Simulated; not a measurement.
Species: the tantalum ion Ta4+. Configuration: [Kr] 4d10 4f14 5s1.5 5p6 5d1 6s0.5 (fractional occupations, a model configuration).

Method: scalar-relativistic Kohn-Sham, BLYP, spin-polarised, spherical densities, finite nucleus; open shells are filled with parallel spins first (spin-orbit coupling, left out, can overturn this in heavy ions); Fermi nuclear charge, rms radius 5.3507 fm; computed with a radial shooting solver on a logarithmic mesh with Libxc functionals.

Energy parts (hartree):
part                       energy
total                 -15598.7765
kinetic                17133.6983
electron-nucleus      -38401.7390
Hartree                 5983.8352
exchange-correlation    -314.5710

Orbitals (lengths in bohr, moments of r in powers of bohr; <r^-3> diverges for s and p1/2):
1s up: occ. 1; eigenvalue (hartree) -2476.933; <1/r> 85.40
1s down: occ. 1; eigenvalue (hartree) -2476.930; <1/r> 85.40
2s up: occ. 1; eigenvalue (hartree) -427.0173; <1/r> 19.96
2s down: occ. 1; eigenvalue (hartree) -427.0132; <1/r> 19.96
2p up: occ. 3; eigenvalue (hartree) -374.5281; <1/r> 18.15; <r^-3> 18750
2p down: occ. 3; eigenvalue (hartree) -374.5244; <1/r> 18.15; <r^-3> 18750
3s up: occ. 1; eigenvalue (hartree) -99.12508; <1/r> 7.387
3s down: occ. 1; eigenvalue (hartree) -99.12265; <1/r> 7.387
3p up: occ. 3; eigenvalue (hartree) -83.50719; <1/r> 6.836; <r^-3> 4159
3p down: occ. 3; eigenvalue (hartree) -83.50462; <1/r> 6.836; <r^-3> 4159
3d up: occ. 5; eigenvalue (hartree) -65.25659; <1/r> 6.464; <r^-3> 537.6
3d down: occ. 5; eigenvalue (hartree) -65.25333; <1/r> 6.464; <r^-3> 537.6
4s up: occ. 1; eigenvalue (hartree) -21.55911; <1/r> 3.134
4s down: occ. 1; eigenvalue (hartree) -21.55377; <1/r> 3.134
4p up: occ. 3; eigenvalue (hartree) -16.43498; <1/r> 2.851; <r^-3> 959.8
4p down: occ. 3; eigenvalue (hartree) -16.42934; <1/r> 2.851; <r^-3> 959.9
4d up: occ. 5; eigenvalue (hartree) -9.86986; <1/r> 2.532; <r^-3> 105.6
4d down: occ. 5; eigenvalue (hartree) -9.86257; <1/r> 2.533; <r^-3> 105.7
5s up: occ. 1; eigenvalue (hartree) -4.36246; <1/r> 1.228
5s down: occ. 0.5; eigenvalue (hartree) -4.32121; <1/r> 1.231
5p up: occ. 3; eigenvalue (hartree) -3.09135; <1/r> 1.045; <r^-3> 142.0
5p down: occ. 3; eigenvalue (hartree) -3.04538; <1/r> 1.047; <r^-3> 142.9
4f up: occ. 7; eigenvalue (hartree) -2.60908; <1/r> 2.011; <r^-3> 17.38
4f down: occ. 7; eigenvalue (hartree) -2.59540; <1/r> 2.017; <r^-3> 17.48
5d up: occ. 1; eigenvalue (hartree) -1.61400; <1/r> 0.7511; <r^-3> 9.261
5d down: occ. 0; eigenvalue (hartree) -1.56688; <1/r> 0.7484; <r^-3> 9.201
6s up: occ. 0.5; eigenvalue (hartree) -1.42090; <1/r> 0.5191
6s down: occ. 0; eigenvalue (hartree) -1.38800; <1/r> 0.5130

The highest occupied level is 6s up at -38.665 eV. The configuration is held as typed, so some empty levels lie below it. The spin density at the nucleus is 454.6 e/bohr^3 (1s 1.3, 2s 0.1, 3s 0.3, 4s 0.4, 5s 378.8, 6s 73.6).

Run time: the run behind this took 0.39 s of wall time on one thread (processor not recorded).
